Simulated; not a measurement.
Consider the redistribution: `C[N](C)[Ga]([NH2])[NH2]` + `C[N](C)[Ge][F]` → `[NH2][Ga]([NH2])[F]` + `C[N](C)[Ge][N](C)C`.

Gas-phase electronic energies from the program, PBE0-D4/def2-TZVP geometries. CCSD(T)/CBS is the MP2 limit (def2-TZVPP, def2-QZVPP) plus CCSD(T) − MP2 in def2-TZVPP, frozen cores. DFT in def2-TZVPP. B3LYP here is the variant with VWN-RPA as its local correlation; programs differ in this. HSE06 is defined as in plane-wave codes. For Ga, Ge outer-core shells are correlated without core-valence functions, which leaves a few kJ/mol of doubt a bond. Scalar relativity is left out up to krypton. One conformer a species, not always the lowest.

| level | ΔE (kJ/mol) | difference from CCSD(T)/CBS |
| --- | --- | --- |
| LDA (SPW92) | 14.5 | -2.4 |
| PBE-D4 | 15.8 | -1.1 |
| revPBE-D4 | 13.2 | -3.7 |
| BLYP-D4 | 18.3 | 1.4 |
| r2SCAN-D4 | 14.7 | -2.2 |
| B97M-V | 16.3 | -0.6 |
| PBE0-D4 | 14.6 | -2.3 |
| B3LYP-D4 | 18.1 | 1.2 |
| r2SCAN0-D4 | 14.0 | -2.9 |
| HSE06-D4 | 14.5 | -2.4 |
| BHLYP-D4 | 17.8 | 0.9 |
| CAM-B3LYP-D4 | 20.0 | 3.1 |
| ωB97X-V | 17.6 | 0.7 |
| ωB97M-V | 17.7 | 0.8 |
| B2PLYP | 16.7 | -0.2 |
| PBE-QIDH | 11.5 | -5.4 |
| PBE | 18.1 | 1.2 |
| BLYP | 22.9 | 6.0 |
| r2SCAN | 15.5 | -1.4 |
| PBE0 | 16.6 | -0.3 |
| r2SCAN0 | 14.9 | -2.0 |
| HSE06 | 16.3 | -0.6 |
| BHLYP | 20.2 | 3.3 |
| CAM-B3LYP | 22.0 | 5.1 |
| LC-ωPBE | 18.5 | 1.6 |
| RPA@PBE/def2-TZVPP | 14.6 | -2.3 |
| HF/def2-SVP | 14.1 | -2.8 |
| MP2/def2-SVP | 4.1 | -12.8 |
| CCSD/def2-SVP | 8.8 | -8.1 |
| CCSD(T)/def2-SVP | 7.5 | -9.4 |
| HF/def2-TZVPP | 19.1 | 2.2 |
| MP2/def2-TZVPP | 8.6 | -8.3 |
| SCS-MP2/def2-TZVPP | 11.7 | -5.2 |
| CCSD/def2-TZVPP | 13.7 | -3.2 |
| HF/def2-QZVPP | 19.6 | 2.7 |
| MP2/def2-QZVPP | 11.7 | -5.2 |
| SCS-MP2/def2-QZVPP | 14.3 | -2.6 |
| HF/CBS(def2) | 19.7 | 2.8 |
| MP2/CBS(def2) | 13.7 | -3.2 |
| CCSD/CBS(def2) | 18.8 | 1.9 |
| CCSD(T)/CBS | 16.9 | 0 |

Largest T1 diagnostic among the species: 0.015.

In def2-TZVPP, CCSD(T) changes the Hartree–Fock value by −7.3 kJ/mol (the triples alone add −1.9 kJ/mol) and MP2 changes it by −10.5 kJ/mol. At CCSD(T), def2-SVP lies −9.4 kJ/mol from the extrapolated value and def2-TZVPP −5.1 kJ/mol.

CCSD(T)/CBS has its own doubt, a few kJ/mol and more with outer-core shells, so smaller differences from it don't rank the levels.

Wall times of runs on species here (8 to 19 atoms): revPBE-D4/def2-TZVPP single point (4 runs), 1.8 to 16 s each on 2 to 4 threads, plus one NVIDIA H100 GPU for 2 of the runs; B3LYP-D4/def2-TZVPP single point (4 runs), 3.1 to 20 s each on 2 to 4 threads, plus one NVIDIA H100 GPU for 2 of the runs; wB97M-V/def2-TZVPP single point (4 runs), 7 to 18 s each on 2 to 4 threads, plus one NVIDIA H100 GPU for 2 of the runs; PBE0-D4/def2-TZVP vibrational analysis (3 runs), 1.9 to 4.1 min each on 2 to 4 threads, plus one NVIDIA H100 GPU for one of the runs. They ran on various AMD EPYC and Intel Xeon processors (where recorded). Some hosts and some GPUs were shared, and the program was a development build.
